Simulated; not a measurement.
Input (PBE0/def2-QZVPP): A basis named .json is the Basis Set Exchange file of that set.

Input:
```yaml
crystal:
  periodic: [false, false, false]
  atoms:
    - {symbol: B, position_ang: [-0.00000000, -0.00000000, -0.58802649]}
    - {symbol: N, position_ang: [0.00000000, 0.00000000, 0.67320422]}
    - {symbol: H, position_ang: [-0.00000000, -0.00000000, -1.77229711]}
basis:
  gaussian:
    orbitals: def2-QZVPP.json
hamiltonian:
  xc: {name: PBE0}
total_charge: -1
```

End of the output:

```
WARN dft: RAYON_NUM_THREADS=1 ignored (pool sized by the plan → 1); use --threads N
Functional definition: PBE0
integrals: 0.02 GiB planned
430 factors; their error is unknown
mean field: 0.35 GiB planned
mean field evaluation 1: about -2179.6666 eV, gradient 1.4e1 eV
mean field evaluation 2: about -2178.0840 eV, gradient 3.0e1 eV
mean field evaluation 4: about -2180.2091 eV, gradient 1.3e0 eV
mean field evaluation 8: about -2180.2153 eV, gradient 7.1e-3 eV
mean field -2180.21528217 eV, -80.1214338168 hartree, gradient 1.9e-5 eV, S^2 0.000000; 0 other end points of the search recorded, 0 dependent functions left out
reference -2180.21530719 eV, -80.1214347361 hartree; 7, 7 occupied and 137, 137 virtual orbitals, 430 factors
Total energy: -2180.21530719 eV, -80.1214347361 hartree
```
